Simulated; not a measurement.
`F[CH2][Zn][F]` + CH₃SH → `C[S][Zn][F]` + fluoromethane  (ligand exchange at a Zn–C bond)

Program: an electronic-structure code. Geometries: PBE0-D4/def2-TZVP. ΔE: electronic, gas phase. CCSD(T)/CBS adds triple-zeta CCSD(T) − MP2 to the extrapolated MP2 energy (def2 sets, frozen cores). This one scheme is used for every species. Functionals use def2-TZVPP. Scalar relativity is left out up to krypton. Each species was taken in one conformer, which may not be the lowest.

```
             level  ΔE (kcal/mol)
            B97M-V          -25.4
               PBE          -23.4
           r2SCANh          -25.9
       HF/def2-SVP          -30.7
    MP2/def2-TZVPP          -26.1
SCS-MP2/def2-TZVPP          -25.9
      HF/CBS(def2)          -30.6
     MP2/CBS(def2)          -27.7
```

Task: What does CCSD(T)/CBS give? (An estimate is asked.)

Result: Computed: -26.9 kcal/mol. The listed levels differ from it by 1.5, 3.5, 1.0, -3.8, 0.8, 1.0, -3.7, -0.8 kcal/mol.

Task: What do rigid-rotor, harmonic-oscillator terms from PBE0-D4/def2-TZVP frequencies (298.15 K, 1 bar) make of the CCSD(T)/CBS value? (Estimate.)

Result: the program gave: ΔZPE = +1.9 kcal/mol, ΔH = -24.8 kcal/mol, ΔS = -6 J/(mol·K), ΔG = -24.4 kcal/mol.

Largest T1 diagnostic among the species: 0.016.

Leaving LDA and LC-ωPBE aside and taking each functional with its dispersion term where it has one, the values, not all of them listed here, spread over 4.0 kcal/mol, from BHLYP-D4 to BLYP-D4. LDA lies +0.9 kcal/mol from PBE without D4. From r2SCAN to r2SCAN0 (25 % exact exchange), in def2-TZVPP and without D4, ΔE moves by −1.4 kcal/mol. In def2-TZVPP, CCSD(T) changes the Hartree–Fock value by +4.8 kcal/mol (the triples alone add +0.3 kcal/mol) and MP2 by +4.0 kcal/mol.

Wall-clock times of runs on species here (5 to 7 atoms): CCSD(T)/def2-SVP single point (2 runs), 0.2 to 0.25 s each; CCSD(T)/def2-TZVPP single point (2 runs), 1.4 to 1.5 s each; LC-wPBE/def2-TZVPP single point (3 runs), 0.4 to 2.8 s each; PBE0-D4/def2-TZVP vibrational analysis (4 runs), 7.5 to 71 s each. They ran on 2 to 4 threads of various Arm Neoverse and Intel Xeon processors (where recorded). Some hosts were shared, and the program was a development build.
